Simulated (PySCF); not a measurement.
CH6AlClO, neutral, multiplicity 1.

```xyz
10

Al     1.0569     0.1614     0.3534
H      1.0013     0.6130     1.8806
H      2.2890     0.5522    -0.5756
Cl     0.0595    -1.7045    -0.0363
C     -1.6569     1.4073    -0.0967
O     -0.2705     1.3581    -0.4854
H     -1.7850     2.0228     0.8065
H     -1.9439     0.3688     0.1091
H     -2.2572     1.7991    -0.9291
H      0.0497     2.2141    -0.8062
```

The structure is a stationary point at r2SCAN-D4/def2-SVP. The structure was generated by enumeration; whether it is a known compound was not checked.

Method: PBE0/pcSseg-1 (PySCF). Non-relativistic, no solvent.

Q: Give the absolute GIAO shielding of each atom: isotropic value and principal components (ppm). (Estimate from the structure and the level; the computed values follow.)

A: 
```csv
atom,σ(iso),σ11,σ22,σ33,span
Al1,417.2,384.9,405.8,461.0,76.1
H2,27.0,23.9,25.0,32.1,8.2
H3,27.1,23.8,25.0,32.4,8.6
Cl4,988.7,868.8,1031.1,1066.1,197.3
C5,129.8,96.7,110.0,182.7,86.1
O6,312.1,268.5,285.9,381.7,113.2
H7,27.7,23.8,25.4,33.8,10.0
H8,26.7,21.6,28.0,30.4,8.9
H9,27.6,23.7,25.2,33.9,10.2
H10,29.5,19.1,25.8,43.6,24.5
```
